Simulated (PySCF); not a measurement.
C₂H₉BFN, neutral, multiplicity 1. Atoms are numbered in the order given.

```xyz
14

B     -0.5463    -0.6235    -0.9041
H      0.4238    -1.3282    -1.2198
H     -1.5733    -1.2395    -0.5859
F     -0.7811     0.4611    -1.7659
C      1.1028     0.9664     0.3210
N     -0.0675     0.0865     0.5288
C      0.1436    -0.9189     1.5879
H      1.3607     1.5275     1.2422
H      1.9579     0.3348     0.0142
H      0.8650     1.6586    -0.5063
H     -0.8700     0.6790     0.7932
H      0.4301    -0.4434     2.5475
H      0.9466    -1.6056     1.2604
H     -0.7850    -1.5051     1.7130
```

Coordinates come from a PBE-D3(BJ)/def2-SVP optimisation. The structure was generated by enumeration; whether it is a known compound was not checked.

The numbers are results of PBE0/def2-TZVP in PySCF, not measurements.

ESP charges are fitted to the potential on shells at 1.4 to 2.0 van der Waals radii. Atomic charges (e):

| atom | ESP fit | Mulliken | meta-Löwdin | Löwdin | IAO |
|---|---|---|---|---|---|
| B1 | 0.20 | 0.05 | 0.03 | -0.86 | 0.09 |
| H2 | -0.14 | -0.08 | -0.06 | 0.04 | ? |
| H3 | -0.17 | -0.08 | -0.06 | 0.03 | ? |
| F4 | -0.34 | -0.35 | -0.40 | 0.16 | -0.42 |
| C5 | -0.52 | -0.31 | -0.25 | -0.28 | -0.32 |
| N6 | 0.12 | -0.08 | -0.08 | 0.18 | -0.16 |
| C7 | -0.56 | -0.30 | -0.24 | -0.28 | -0.31 |
| H8 | 0.16 | 0.14 | 0.11 | 0.12 | ? |
| H9 | 0.20 | 0.15 | 0.13 | 0.14 | ? |
| H10 | 0.19 | 0.18 | 0.15 | 0.14 | ? |
| H11 | 0.27 | 0.23 | 0.25 | 0.22 | ? |
| H12 | 0.18 | 0.14 | 0.12 | 0.12 | ? |
| H13 | 0.20 | 0.16 | 0.14 | 0.14 | ? |
| H14 | 0.19 | 0.16 | 0.14 | 0.14 | ? |

Complete the blanks. (An estimate is asked for; the answer gives what the named calculation found.)


- H2, IAO: -0.06
- H3, IAO: -0.06
- H8, IAO: 0.14
- H9, IAO: 0.16
- H10, IAO: 0.18
- H11, IAO: 0.29
- H12, IAO: 0.15
- H13, IAO: 0.17
- H14, IAO: 0.17

Computed Mayer and Wiberg (Löwdin basis) orders of the bonds:
| bond | Mayer | Wiberg |
|---|---|---|
| B1–H2 | 0.97 | 0.91 |
| B1–H3 | 0.97 | 0.91 |
| B1–F4 | 0.99 | 1.86 |
| B1–N6 | 0.69 | 0.94 |
| C5–N6 | 0.95 | 1.22 |
| N6–C7 | 0.96 | 1.23 |
| C5–H8 | 0.96 | 0.92 |
| C5–H9 | 0.96 | 0.91 |
| C5–H10 | 0.95 | 0.90 |
| N6–H11 | 0.89 | 0.80 |
| C7–H12 | 0.96 | 0.92 |
| C7–H13 | 0.96 | 0.91 |
| C7–H14 | 0.96 | 0.91 |
